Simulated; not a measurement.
Reactions of `C=CB(C)[SiH3]`.

Program: an electronic-structure code. Geometries: PBE0-D4/def2-TZVP. ΔE: electronic, gas phase. CCSD(T)/CBS is the MP2 limit (def2-TZVPP, def2-QZVPP) plus CCSD(T) − MP2 in def2-TZVPP, frozen cores. This one scheme is used for every species, atoms too. No spin–orbit coupling; open shells (•) take unrestricted orbitals. Spin–orbit coupling would lower the free atoms: a little for B, C, Si. For Br outer-core shells are correlated without core-valence functions, so the limit isn't a true one: a few kJ/mol of doubt a bond, and 10 to 20 or more in all where bonds break to atoms. Scalar relativity is left out up to krypton. Each species was taken in one conformer, which may not be the lowest.

Order these by ΔE at CCSD(T)/CBS, lowest first. (Estimate.)
A. `C=CB(C)[SiH3]` → B• + 3 C• + 9 H• + Si•
B. `C=CB(C)[SiH3]` → `CC1([SiH3])BC1`
C. `C=CB(C)[SiH3]` + `BBr` → `C=CBBr` + `CB[SiH3]`
D. `C=CB(C)[SiH3]` + H₂O → `CB(O)[SiH3]` + ethylene

D (-27.7 kcal/mol), C (-1.9 kcal/mol), B (+15.8 kcal/mol), A (+1248.2 kcal/mol).

Largest T1 diagnostic: 0.014, for B•.

Wall times of runs on species here: PBE0-D4/def2-TZVP vibrational analysis (6 runs), 0.8 s to 3.1 min each. They ran on 2 threads of AMD EPYC 7R13 or Intel Xeon Platinum 8259CL (where recorded). Some shared hosts; development build.
